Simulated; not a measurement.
The hassium ion Hs+ inside a hard spherical wall (all orbitals vanish at R), configuration held at [Rn] 5f14 6d5 7s2 and not refilled when levels cross. All-electron calculation, scalar-relativistic Kohn-Sham, LDA (Slater exchange, Perdew-Wang correlation), spin-polarised, spherical densities, point nucleus; open shells are filled with parallel spins first (spin-orbit coupling, left out, can overturn this in heavy ions). Program: a radial shooting solver on a logarithmic mesh with Libxc functionals. Eigenvalues in eV for spin up, with the zero of energy where the potential of the charges vanishes at infinity; a dash marks a level that is unbound or too diffuse for the functional's potential to be trusted. A positive occupied level is held by the wall or, in an anion where self-interaction has pushed it up, behind a barrier. The pressure on the wall is -dE/dV.

R (bohr)  E (hartree)  kinetic (hartree)    e(6p)    e(5f)    e(7s)    e(6d)  e(7p, empty)  e(7d, empty)  pressure (GPa)
free      -42604.1977          55418.645  -57.963  -53.016  -16.839  -15.322        -7.709        -2.169               0
20        -42604.1977          55418.646  -57.963  -53.016  -16.839  -15.322        -7.709        -2.165        < 0.0001
15        -42604.1977          55418.646  -57.963  -53.016  -16.839  -15.322        -7.709        -2.120        < 0.0001
12        -42604.1977          55418.645  -57.963  -53.016  -16.839  -15.322        -7.708        -1.956        < 0.0001
10        -42604.1977          55418.645  -57.962  -53.015  -16.838  -15.321        -7.700        -1.596        0.000281
8         -42604.1975          55418.650  -57.947  -53.000  -16.826  -15.308        -7.609        -0.517          0.0192
6         -42604.1869          55418.765  -57.634  -52.670  -16.542  -15.026        -6.666         3.453            1.25
5         -42604.1348          55419.190  -56.697  -51.664  -15.577  -14.168        -4.397         9.390            10.2
4         -42603.8408          55421.017  -53.688  -48.313  -11.679  -11.171         3.149        24.337            91.1
2         -42584.5642          55504.669   -1.479    5.883   116.04   60.067        182.63        258.36           29200
1.5       -42524.0204          55732.618   109.77   87.813   382.92   208.26        504.94        622.51          261000

Run times: 11 timed runs behind this took 0.35 to 0.41 s of wall time each (median 0.39 s), on one thread (processor not recorded).
